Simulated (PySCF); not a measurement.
A series of related molecules.

All values: PBE0/def2-SVPD (PySCF) at GFN2-xTB geometries, gas phase, one conformer each. Core orbitals are frozen in the response; Δα² is half the sum of the squared differences of the principal polarisabilities.

Question: Rank by HOMO–LUMO gap, lowest first.
A. `Cc1ccpcc1`
B. `N#CC1=CC=PC=C1`
C. `c1(ccpcc1)C=C`
D. `C#CC1=CC=PC=C1`

Answer: C (4.69 eV), D (4.88 eV), B (5.14 eV), A (5.53 eV).

Question: Rank by HOMO energy, lowest first.
A. `Cc1ccpcc1`
B. `N#Cc1ccpcc1`
C. `C=Cc1ccpcc1`
D. `C#Cc1ccpc(C=O)c1`

Answer: B (-7.70 eV), D (-7.30 eV), A (-6.85 eV), C (-6.61 eV).

All values together:

```json
{"SMILES": "C#Cc1ccpcc1", "change": "parent", "formula": "C7H5P", "μ (D)": "1.09", "HOMO (eV)": "-6.88", "LUMO (eV)": "-2.00", "α (Å³)": "16.16", "Δα (Å³)": "14.19", "electrons": "62", "α per electron (Å³)": "0.261"}
{"SMILES": "C=Cc1ccpcc1", "change": "ethynyl replaced by vinyl", "formula": "C7H7P", "μ (D)": "1.69", "HOMO (eV)": "-6.61", "LUMO (eV)": "-1.92", "α (Å³)": "16.71", "Δα (Å³)": "13.88", "electrons": "64", "α per electron (Å³)": "0.261"}
{"SMILES": "FC(F)(F)c1ccpcc1", "change": "ethynyl replaced by CF3", "formula": "C6H4F3P", "μ (D)": "1.48", "HOMO (eV)": "-7.75", "LUMO (eV)": "-2.18", "α (Å³)": "13.92", "Δα (Å³)": "7.93", "electrons": "82", "α per electron (Å³)": "0.170"}
{"SMILES": "C#Cc1ccpc(C=O)c1", "change": "H replaced by CHO", "formula": "C8H5OP", "μ (D)": "3.58", "HOMO (eV)": "-7.30", "LUMO (eV)": "-2.73", "α (Å³)": "18.73", "Δα (Å³)": "14.85", "electrons": "76", "α per electron (Å³)": "0.246"}
{"SMILES": "Cc1ccpcc1", "change": "ethynyl replaced by CH3", "formula": "C6H7P", "μ (D)": "2.19", "HOMO (eV)": "-6.85", "LUMO (eV)": "-1.32", "α (Å³)": "13.88", "Δα (Å³)": "8.42", "electrons": "58", "α per electron (Å³)": "0.239"}
{"SMILES": "[SiH3]c1ccpcc1", "change": "ethynyl replaced by SiH3", "formula": "C5H7PSi", "μ (D)": "1.04", "HOMO (eV)": "-7.22", "LUMO (eV)": "-1.74", "α (Å³)": "16.23", "Δα (Å³)": "10.02", "electrons": "66", "α per electron (Å³)": "0.246"}
{"SMILES": "N#Cc1ccpcc1", "change": "ethynyl replaced by CN", "formula": "C6H4NP", "μ (D)": "3.12", "HOMO (eV)": "-7.70", "LUMO (eV)": "-2.57", "α (Å³)": "14.59", "Δα (Å³)": "11.49", "electrons": "62", "α per electron (Å³)": "0.235"}
```

Conformers: `[CH2:1]=[CH:2][c:3]1[cH:4][cH:5][p:6][cH:7][cH:8]1` with C1–C2–C3–C4 0°; `[CH:1]#[C:2][c:3]1[cH:4][cH:5][p:6][c:7]([CH:8]=[O:9])[cH:10]1` with P6–C7–C8–O9 180°.

Q: Give the shifts from the parent, `C#Cc1ccpcc1`.

A: 
| SMILES | change in μ (D) | change in HOMO (eV) | change in LUMO (eV) | change in mean α (Å³) |
| --- | --- | --- | --- | --- |
| C=Cc1ccpcc1 | +0.60 | +0.27 | +0.08 | +0.55 |
| FC(F)(F)c1ccpcc1 | +0.39 | -0.87 | -0.18 | -2.24 |
| C#Cc1ccpc(C=O)c1 | +2.49 | -0.42 | -0.73 | +2.57 |
| Cc1ccpcc1 | +1.10 | +0.03 | +0.68 | -2.28 |
| [SiH3]c1ccpcc1 | -0.05 | -0.34 | +0.26 | +0.07 |
| N#Cc1ccpcc1 | +2.03 | -0.82 | -0.57 | -1.57 |

Q: How closely does the mean polarisability follow the number of electrons in this set?

A: The correlation coefficient is 0.18; α per electron runs from 0.170 to 0.261 Å³.

Run times: 7 timed runs behind this (TDDFT PBE0/def2-SVPD; inputs of 12 to 15 atoms) needed 26 to 48 s of wall time each (median 37 s), on one thread of Arm Neoverse V1 or Arm Neoverse V2 (where recorded). Some hosts were shared with other jobs.
